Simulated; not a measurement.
`C[B](N)[GaH2]` + CH₃OH → `C[B]([GaH2])CO` + NH₃ at 600 K and 1 bar (formal exchange of groups at a B–N bond).

Computed with an electronic-structure code on PBE0-D4/def2-TZVP structures; ΔE is electronic, products minus reactants. CCSD(T)/CBS adds triple-zeta CCSD(T) − MP2 to the extrapolated MP2 energy (def2 sets, frozen cores). This one scheme is used for every species. For Ga outer-core shells are correlated without core-valence functions, which leaves a few kJ/mol of doubt a bond. Scalar relativity is left out up to krypton. One conformer a species, not always the lowest. Close contacts that the SMILES don't draw, and that count in the energies: O···Ga 2.33 Å in `C[B]([GaH2])CO`.

| species | CCSD(T)/CBS energy (Eh) | H − E (kJ/mol) | S (J/(mol·K)) |
| --- | --- | --- | --- |
| `C[B](N)[GaH2]` | -2045.72929 | 275.8 | 443.5 |
| CH₃OH | -115.61712 | 163.6 | 277.3 |
| `C[B]([GaH2])CO` | -2104.79664 | 323.8 | 481.4 |
| NH₃ | -56.50880 | 112.4 | 219.5 |

H − E and S are ideal-gas, rigid-rotor, harmonic terms from PBE0-D4/def2-TZVP, for one conformer and one mirror image of each species. 1 Eh = 2625.50 kJ/mol, R = 8.31446 J/(mol·K).

Q: By hand: ΔE, ΔH, ΔS and ΔG.

A: ΔE = (-2104.79664) + (-56.50880) − (-2045.72929) − (-115.61712) = 0.04097 Eh = 107.6 kJ/mol. Δ(H − E) = 323.8 + 112.4 − 275.8 − 163.6 = -3.2, so ΔH = 104.4 kJ/mol. ΔS = 481.4 + 219.5 − 443.5 − 277.3 = -19.9 J/(mol·K). ΔG = 104.4 − 600 × (-19.9)/1000 = 116.3 kJ/mol.

Q: By hand: the equilibrium constant, and the temperature at which ΔG would vanish if ΔH and ΔS stayed fixed.

A: log₁₀ K = −ΔG/(RT ln 10) = -10.1. ΔH and −TΔS have one sign here, so there is no such temperature.

ΔH outweighs TΔS. A doubt of 5 kJ/mol in ΔE shifts log₁₀ K by 0.4 here. Other conformers and mirror images would add mixing entropy, several J/(mol·K) or more a flexible species. These are equilibria of isolated gas molecules and say nothing of rates. Largest T1 diagnostic: 0.013 (customary marks: 0.02 for closed shells, 0.045 for open ones).

Wall times of runs on species here (4 to 13 atoms): PBE0-D4/def2-TZVP relaxation (4 runs), 2.4 to 86 s each on 2 threads, plus one NVIDIA H100 GPU for one of the runs; PBE0-D4/def2-TZVP vibrational analysis (4 runs), 7.5 s to 5.3 min each on 2 threads, plus one NVIDIA H100 GPU for one of the runs. They ran on AMD EPYC 7R13 or Intel Xeon Platinum 8259CL (where recorded). Some hosts and some GPUs were shared with other jobs. The program was a development build.
